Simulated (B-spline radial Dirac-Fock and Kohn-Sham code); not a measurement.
**Form factor and incoherent scattering function of Rb¹⁶⁺**

System: Rb¹⁶⁺ in the configuration 1s2 2s2 2p6 3s2 3p6 3d3.

Input of the calculation (task.json; shells as n, l, electrons):

```json
{"items": [{
  "Z": 37,
  "q": 16,
  "cfg": [[1, 0, 2], [2, 0, 2], [2, 1, 6], [3, 0, 2], [3, 1, 6], [3, 2, 3]],
  "A": 85,
  "rrms": 4.2036,
  "do": ["scatter"],
  "s": [0.0, 0.09, 0.11, 0.13, 0.16, 0.2, 0.24, 0.29, 0.35, 0.42, 0.51, 0.61, 0.74, 0.89, 1.08, 1.3, 1.58, 1.9, 2.3, 2.78, 3.36, 4.06, 4.91],
  "pz": [0, 0.1, 0.15, 0.21, 0.31, 0.45, 0.66, 0.96, 1.4, 2.1, 3.0, 4.4, 6.4, 9.3, 14.0, 20.0, 29.0, 42.0, 61.0, 90.0, 130.0],
  "hv_scatter": [1000, 8047.8, 20000, 30000, 50000, 200000, 500000, 1000000]
}]}
```

Run with: `python xray_run.py task.json out`

Level of theory: Dirac-Fock orbitals of the configuration average with a finite nucleus; a radial finite-basis atomic code. f₀ is the Fourier transform of the spherical electron density, S the Waller-Hartree incoherent function, and s = sin θ/λ. The electron scattering factor follows from the Mott-Bethe formula f_e = 0.023934 Å⁻¹·(Z − f₀)/s².

```tsv
s (Å⁻¹)	f₀	S	f_e (Å)
0	21.000	0.000	–
0.09	20.827	0.171	47.789
0.11	20.742	0.254	32.159
0.13	20.641	0.353	23.168
0.16	20.460	0.529	15.464
0.2	20.165	0.814	10.073
0.24	19.815	1.150	7.141
0.29	19.304	1.633	5.036
0.35	18.601	2.286	3.595
0.42	17.683	3.119	2.621
0.51	16.399	4.250	1.896
0.61	14.917	5.514	1.420
0.74	13.039	7.073	1.047
0.89	11.102	8.672	0.783
1.08	9.153	10.356	0.571
1.3	7.596	11.888	0.416
1.58	6.394	13.362	0.293
1.9	5.540	14.640	0.209
2.3	4.683	15.890	0.146
2.78	3.720	17.046	0.103
3.36	2.749	18.037	0.073
4.06	1.972	18.804	0.051
4.91	1.476	19.382	0.035
```

f₀ starts at the number of electrons, 21, and has fallen to half at s ≈ 0.95 Å⁻¹. The sum of ⟨r²⟩ over the electrons is 2.921 bohr². For an ion f_e diverges as s goes to zero, because of the net charge.
